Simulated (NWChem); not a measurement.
|  | SMILES | formula | geometry optimised at |
|---|---|---|---|
| A | CS[Te]S | CH4S2Te | PBE0/def2-SVP |
| B | [OH][GeH]([OH])[SiH3] | GeSiH6O2 | PBE0/def2-SVP |
| C | NC[SiH3] | CH7NSi | PBE0/def2-SVP |
| D | [Ge]([SiH3])[CH3] | CH6GeSi, singlet | PBE-D3(BJ)/def2-SVP |

### Question
Rank by dipole moment, lowest first, as NWChem gives it at revPBE/def2-SVP; def2 core potentials past Kr. Flexible species stand in one conformer each, which need not be the lowest.

### Answer
B (0.37 D), A (0.69 D), D (1.19 D), C (1.73 D)
